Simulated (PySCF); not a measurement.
C$_{4}$H$_{14}$Al$_{2}$, singlet, geometry from GFN2-xTB (such geometries of metal compounds can be far from the true shape). Base run: BLYP/STO-3G (PySCF).

Geometry (Å):
```xyz
20

Al     1.3607    -0.0087     0.0824
Al    -1.3617     0.0079    -0.0843
H      0.0066     1.1878    -0.0077
C      2.1947    -0.0209     1.8837
H      1.9019    -0.9003     2.4698
H      1.9102     0.8538     2.4806
H      3.2899    -0.0257     1.8381
C      2.1242    -0.0033    -1.7479
H      2.7383    -0.8723    -2.0060
H      2.7186     0.8811    -2.0005
H      1.2685    -0.0102    -2.4388
H     -0.0072    -1.1883     0.0012
C     -2.1158     0.0336     1.7497
H     -2.7323    -0.8306     2.0182
H     -2.7044     0.9226     1.9994
H     -1.2558     0.0276     2.4352
C     -2.2021    -0.0087    -1.8825
H     -1.9320    -0.9028    -2.4572
H     -1.8984     0.8506    -2.4921
H     -3.2969     0.0131    -1.8341
```
All else is at PySCF's defaults.

Each row names what was changed in the base input (with any setting that the change needs).

| change | E (Eh) | HOMO (eV) | HOMO-LUMO gap (eV) | core-seconds (rough) | outcome |
|---|---|---|---|---|---|
| base | -637.85745 | -4.22 | 7.86 | 10 | converged |
| functional = m06 | -637.79362 | -5.64 | 10.07 | 20 | converged |
| functional = b97m_v | - | - | - | - | cut at the time limit |
| functional = pbe0; dispersion = d3bj | -637.65075 | -5.68 | 10.36 | 10 | converged |
| functional = hse06 | -637.67901 | -5.28 | 9.56 | 40 | converged |
| functional = wb97x_v | - | - | - | - | cut at the time limit |
| functional = pbe0; dispersion = d3bjm | -637.66314 | -5.68 | 10.36 | 10 | converged |
| functional = bp86 | … | … | … | 10 | converged |
| functional = pbe0; dispersion = d4 | -637.64959 | -5.68 | 10.36 | 10 | converged |
| functional = pbe0; dispersion = d3zero | … | -5.68 | 10.36 | 10 | converged |
| functional = tpssh | … | … | … | 20 | converged |
| functional = lc_wpbe | -637.76539 | -8.54 | 15.55 | 30 | converged |
| functional = b3lyp; dispersion = d4 | -638.10016 | -5.48 | 9.80 | 10 | converged |

Q: Some entries are withheld; supply them.

A: 
- functional = bp86, E (Eh): -638.06003
- functional = bp86, HOMO (eV): -4.42
- functional = bp86, HOMO-LUMO gap (eV): 7.92
- functional = pbe0; dispersion = d3zero, E (Eh): -637.64328
- functional = tpssh, E (Eh): -638.13526
- functional = tpssh, HOMO (eV): -5.13
- functional = tpssh, HOMO-LUMO gap (eV): 9.25

Total energies compare only within one method and basis.
